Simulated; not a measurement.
All-electron atom: Am I in [Rn] 5f7 7s2. Method: non-relativistic Kohn-Sham, PBE, spin-unpolarised, spherical densities, point nucleus; relativity is left out, which matters for an element this heavy; computed with a radial shooting solver on a logarithmic mesh with Libxc functionals.

Unscreened Slater integrals over Kohn-Sham orbitals (hartree). Empty in this configuration: 6d.

integral       value
F0(7s,7s)    0.18830
F0(7s,5f)    0.24241
G3(7s,5f)  0.0084123
F0(7s,6p)    0.23549
G1(7s,6p)   0.013934
F0(7s,6s)    0.23787
G0(7s,6s)  0.0078340
F0(7s,6d)    0.21627
G2(7s,6d)   0.066926
F0(5f,5f)    0.75953
F2(5f,5f)    0.37478
F4(5f,5f)    0.24379
F6(5f,5f)    0.17866
F0(5f,6p)    0.56292
F2(5f,6p)    0.23355
G2(5f,6p)    0.14032
G4(5f,6p)    0.10490
F0(5f,6s)    0.61571
G3(5f,6s)    0.15212
F0(5f,6d)    0.37212
F2(5f,6d)    0.10408
F4(5f,6d)   0.052265
G1(5f,6d)   0.054578
G3(5f,6d)   0.040753
G5(5f,6d)   0.030619
F0(6p,6p)    0.48712
F2(6p,6p)    0.26615
F0(6p,6s)    0.51573
G1(6p,6s)    0.35332
F0(6p,6d)    0.34983
F2(6p,6d)    0.15687
G1(6p,6d)    0.17327
G3(6p,6d)    0.10674
F0(6s,6s)    0.55144
F0(6s,6d)    0.35927
G2(6s,6d)    0.10925
F0(6d,6d)    0.28595
F2(6d,6d)    0.14264
F4(6d,6d)   0.092025

Derived for the open shells (J is the average intra-shell exchange parameter used in DFT+U). 5f: F4/F2 = 0.650, F6/F2 = 0.477, J = (286 F2 + 195 F4 + 250 F6)/6435 = 0.03099 hartree.

Time and hardware: the calculation behind this took 0.17 s of wall time on one thread (processor not recorded).
